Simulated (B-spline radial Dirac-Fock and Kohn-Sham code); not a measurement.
**Elastic scattering of 116 keV positrons by the Lv atom**

These are calculated numbers from an atomic code on a B-spline grid; the model is relativistic (Dirac) partial waves in the static field of the Dirac-Fock atom, without polarisation or absorption potentials.

Input of the calculation (task.json; shells as n, l, electrons):

```json
{"items": [{
  "Z": 116,
  "q": 0,
  "cfg": [[1, 0, 2], [2, 0, 2], [2, 1, 6], [3, 0, 2], [3, 1, 6], [3, 2, 10], [4, 0, 2], [4, 1, 6], [4, 2, 10], [4, 3, 14], [5, 0, 2], [5, 1, 6], [5, 2, 10], [5, 3, 14], [6, 0, 2], [6, 1, 6], [6, 2, 10], [7, 0, 2], [7, 1, 4]],
  "A": 293,
  "rrms": 6.1226,
  "do": "elastic",
  "energies": [[116000.0, 1]],
  "theta": [5, 10, 15, 20, 25, 30, 35, 40, 45, 50, 55, 60, 65, 70, 75, 80, 85, 90, 95, 100, 105, 110, 115, 120, 125, 130, 135, 140, 145, 150, 155, 160, 165, 170, 175]
}]}
```

Run with: `python xray2_run.py task.json out`

| θ (°) | dσ/dΩ (Å²/sr) | Sherman function |
| --- | --- | --- |
| 5 | 0.904 | 0.000 |
| 10 | 0.0932 | 0.001 |
| 15 | 0.0235 | 0.002 |
| 20 | 0.00868 | 0.003 |
| 25 | 0.00389 | 0.004 |
| 30 | 0.00200 | 0.005 |
| 35 | 0.00114 | 0.007 |
| 40 | 0.000700 | 0.008 |
| 45 | 0.000456 | 0.010 |
| 50 | 0.000310 | 0.011 |
| 55 | 0.000220 | 0.012 |
| 60 | 0.000160 | 0.014 |
| 65 | 0.000121 | 0.015 |
| 70 | 9.28e-05 | 0.016 |
| 75 | 7.30e-05 | 0.017 |
| 80 | 5.86e-05 | 0.018 |
| 85 | 4.79e-05 | 0.019 |
| 90 | 3.98e-05 | 0.019 |
| 95 | 3.35e-05 | 0.019 |
| 100 | 2.86e-05 | 0.020 |
| 105 | 2.48e-05 | 0.020 |
| 110 | 2.17e-05 | 0.019 |
| 115 | 1.93e-05 | 0.019 |
| 120 | 1.73e-05 | 0.018 |
| 125 | 1.56e-05 | 0.017 |
| 130 | 1.43e-05 | 0.016 |
| 135 | 1.32e-05 | 0.015 |
| 140 | 1.23e-05 | 0.014 |
| 145 | 1.16e-05 | 0.013 |
| 150 | 1.10e-05 | 0.011 |
| 155 | 1.05e-05 | 0.009 |
| 160 | 1.01e-05 | 0.008 |
| 165 | 9.83e-06 | 0.006 |
| 170 | 9.64e-06 | 0.004 |
| 175 | 9.52e-06 | 0.002 |

The total elastic cross section is 0.325 Å², the first transport cross section 0.00135 Å² and the second, weighted with (3/2) sin²θ, 0.00332 Å². The mean deflection is ⟨1 − cos θ⟩ = 0.00416, and 0.038 % of the collisions scatter beyond 90°.

Phase shifts modulo π (rad) for κ = −1 to −5: -1.170, -0.301, 0.226, 0.594, 0.872.
